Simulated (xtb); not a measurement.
xtb input:

```bash
xtb mol.xyz --gfn 2 --sp --chrg 1 --uhf 1
```
mol.xyz:
```
3

K     -0.00000000    -0.00000000    -0.74845923
O      0.00000000     0.00000000     1.47370794
H      0.00000000     0.00000000     2.43106183
```

**Question.** Predict the final energy.

**Answer.** -4.26704 Eh (GFN2-xTB).
